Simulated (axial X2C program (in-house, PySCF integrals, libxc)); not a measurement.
Spectroscopic constants of TsF

All values were computed with an in-house all-electron X2C program for linear molecules (integrals from PySCF). Spin-free means the one-electron spin-free X2C Hamiltonian; two-component (2c) means X2C with spin–orbit coupling and atomic mean-field two-electron Coulomb and Gaunt terms, so the difference of the two also holds small scalar two-electron terms. Basis: Ts dyall-cv3z [14s16p11d8f1g], F dyall-av3z [7s6p3d2f] (cores contracted in-house); Gaussian nuclei, density fitting, unrestricted open shells. Masses: Ts 294 u (mass number), F 18.998 u.

The run was started with this input:
```json
{
 "zs": [
  117,
  9
 ],
 "q": 0,
 "bas": [
  "dyall-cv3z",
  "dyall-av3z"
 ],
 "levels": [
  "PBE0",
  "HF",
  "BLYP"
 ],
 "cc": true,
 "r0": 2.29,
 "thr": -2.0,
 "nmax": 110,
 "npts": 10,
 "nst": 2,
 "ntry": 8
}
```
```bash
python so2c.py task.json out
```

Keys: zs atomic numbers; q charge; bas basis sets; levels methods; cc coupled cluster on or off; r0 starting distance in Å; thr threshold in hartree for freezing inner shells (an s shell follows its p shell); nmax most natural virtual spinors; npts points on the curve; nst determinants followed; ntry starts of the search. HF also brings MP2.

State, spin-free: M_S = 0, Λ = 0 (closed shell); electrons by block: σα: 21, σβ: 21, π+α: 13, π+β: 13, π-α: 13, π-β: 13, δ+α: 6, δ+β: 6, δ-α: 6, δ-β: 6, φ+α: 2, φ+β: 2, φ-α: 2, φ-β: 2. Fragments: Ts + F.

State, 2c: Ω = 0 (closed shell); electrons by block: 1/2: 34, -1/2: 34, 3/2: 19, -3/2: 19, 5/2: 8, -5/2: 8, 7/2: 2, -7/2: 2. Fragments: Ts + F.

```csv
Hamiltonian,level,Re (Å),ωe (cm⁻¹),ωexe (cm⁻¹),Be (cm⁻¹),αe (cm⁻¹),De (eV),k (mdyn/Å),μ (D)
spin-free,PBE0,2.101,560.4,2.31,0.214,0.00117,2.90,3.3,-3.24
spin-free,HF,2.080,596.9,2.15,0.2184,0.00109,0.818,3.75,-3.88
spin-free,MP2,2.099,566.9,2.24,0.2144,0.00115,3.18,3.38,n/a
spin-free,CCSD,2.098,567.7,2.29,0.2147,0.00116,2.75,3.39,n/a
spin-free,CCSD(T),2.105,554.3,2.44,0.2131,0.00121,n/a,3.23,n/a
spin-free,BLYP,2.152,508.5,2.35,0.204,0.00122,3.29,2.72,-3.18
2c,PBE0,2.221,465.3,2.06,0.1916,0.00114,3.20,2.28,-5.00
2c,HF,2.222,472.8,1.98,0.1913,0.0011,1.30,2.35,-5.98
2c,MP2,2.213,476.9,1.93,0.1929,0.00109,3.41,2.39,n/a
2c,CCSD,2.219,472.2,1.95,0.1919,0.0011,3.05,2.34,n/a
2c,CCSD(T),2.222,467.9,1.97,0.1913,0.00111,n/a,2.3,n/a
2c,BLYP,2.273,424.4,2.09,0.1828,0.00118,3.60,1.89,-4.86
```

Correlated methods: 24 electrons correlated (number of frozen shells: Ts 6 s, 5 p, 3 d, 2 f; F 1 s), 244 virtual spin orbitals or spinors in MP2, 104 natural virtuals in coupled cluster.

Dipoles are positive if F is the positive end.

The state is a single determinant with fixed occupations, the lowest that a limited PBE0 search found. The closed shell is kept restricted, so the energy runs too high when the bond is stretched far. De is counted from the lowest determinant-based energies of the atoms at the same level, without counterpoise correction. De is not given where an atomic determinant may have missed its ground term or J level, or where the truncated virtual space spoils (T). CCSD and (T) use frozen natural virtuals with an MP2 correction for the truncation; (T) itself is uncorrected, so its De runs slightly low. The 2c atoms are single determinants rather than J levels; their spin–orbit lowering is only partly caught, and De is too large by that part. This holds for PBE0, BLYP. The functionals have no current-density term, which raises determinants with orbital currents, atoms included.

Rough cost a point (2c) on 1 thread(s) of a shared host, integrals apart: PBE0 0.8 s, HF 0.6 s, CCSD(T) 40 s, BLYP 0.4 s.

The whole task took 13 min on 1 thread of Intel(R) Xeon(R) Processor @ 2.30GHz (shared host).
